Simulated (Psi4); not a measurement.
A dimer, ClF ··· C6H6 (SMILES FCl and c1ccccc1); the first 2 atoms form monomer A.

```
14

F      0.8205     0.0000     0.0000
Cl    -0.8205     0.0000     0.0000
C     -1.9151    -1.4743     5.2298
C     -0.6500    -0.9101     5.3499
C     -0.5050     0.4723     5.3865
C     -1.6256     1.2912     5.3031
C     -2.8908     0.7269     5.1830
C     -3.0358    -0.6555     5.1463
H     -2.0275    -2.5506     5.2012
H      0.2226    -1.5474     5.4148
H      0.4802     0.9110     5.4800
H     -1.5132     2.3675     5.3316
H     -3.7633     1.3642     5.1180
H     -4.0210    -1.0942     5.0528
```

Question: What interaction energy does Psi4 with SAPT0/jun-cc-pVDZ, frozen core give, and which attractive term is the largest?

Answer: Total -1.17 kJ/mol: electrostatics -0.39, exchange 0.03, induction -0.05, dispersion -0.76. The most attractive term is dispersion.
